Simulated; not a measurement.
Results of a calculation; reference values are marked as such.
Task: Species: At-. Configuration: [Rn]. Code: a radial shooting solver on a logarithmic mesh with Libxc functionals. Model: scalar-relativistic Kohn-Sham, PBEsol, spin-polarised, spherical densities, finite nucleus; Fermi nuclear charge, rms radius 5.5391 fm; hard spherical wall at 1.5 bohr. Some entries of the table are withheld. Estimate them.

| orbital | occ. | eigenvalue (eV) | r(max) (bohr) | <r^2> (bohr^2) |
|---|---|---|---|---|
| 1s | 2 | -95565.30 | 0.009306 | 0.0003255 |
| 2s | 2 | -17129.27 | (1) | 0.004916 |
| 2p | 6 | -14539.22 | 0.04558 | 0.004242 |
| 3s | 2 | -4011.119 | 0.1535 | 0.03160 |
| 3p | 6 | -3276.427 | 0.1544 | 0.03305 |
| 3d | 10 | -2557.488 | 0.1259 | 0.02744 |
| 4s | 2 | -786.2263 | 0.3446 | 0.1511 |
| 4p | 6 | -547.5217 | 0.3654 | 0.1752 |
| 4d | 10 | -280.8535 | 0.3714 | 0.1984 |
| 5s | 2 | -15.2178 | 0.7633 | 0.6890 |
| 4f | 14 | (2) | 0.3337 | 0.2315 |
| 5p | 6 | 53.7353 | (3) | 0.7871 |
| 5d | 10 | 142.2338 | 0.9405 | 0.8784 |
| 5f | 0 | 246.5302 | 1.022 | 0.9275 |
| 6s | 2 | 289.1679 | 1.166 | 0.9792 |
| 6p | 6 | 360.9408 | 1.192 | 0.9531 |
| 6d | 0 | 453.5817 | 1.215 | 0.9097 |
| 7s | 0 | 761.4923 | 1.290 | 0.9194 |

Result: 
(1) 2s r(max) (bohr): 0.05436
(2) 4f eigenvalue (eV): 10.4321
(3) 5p r(max) (bohr): 0.8475

Time and hardware: the run behind this took 0.26 s of wall time on one thread of Arm Neoverse V2. The host was shared with other jobs.
